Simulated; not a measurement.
Fractional charge and spin in the 7s shell of rutherfordium: the spin-up occupation runs from 0 to 1 and the spin-down occupation from 0 to 1; the fullest corner is Rf, [Rn] 5f14 6d(up 1, down 1) 7s(up 1, down 1). Method: scalar-relativistic Kohn-Sham, PBEsol, spin-polarised, spherical densities, finite nucleus; Fermi nuclear charge, rms radius of each element as measured or else 0.836 A^(1/3) + 0.57 fm; computed with a radial shooting solver on a logarithmic mesh with Libxc functionals. Energy (eV) above the fullest corner. The planes named below are the two flat planes that join the four corners, with an edge along up + down = one added electron.

down \ up,0,0.25,0.5,0.75,1
0,24.086,19.623,15.558,11.891,8.619
0.25,19.623,15.618,12.003,8.777,5.934
0.5,15.558,12.003,8.829,6.032,3.607
0.75,11.891,8.777,6.032,3.652,1.632
1,8.619,5.934,3.607,1.632,0.000

Corners above the fullest one (they belong to Rf+ and the next ion): (up 1, down 0) 8.619 eV, (up 0, down 1) 8.619 eV, (up 0, down 0) 24.086 eV. With half an added electron in each spin the energy lies 0.210 eV from the planes, and with half an added electron in spin up alone -0.794 eV. The planes are only a guide here: the flat-plane condition holds for ground states with one frontier orbital, while this shell lies below other occupied shells, so the corners above the fullest one are inner-hole states and not the ground states of those ions.

Timing: 15 timed runs behind this needed 0.49 to 0.54 s of wall time each (median 0.53 s), on one thread (processor not recorded).
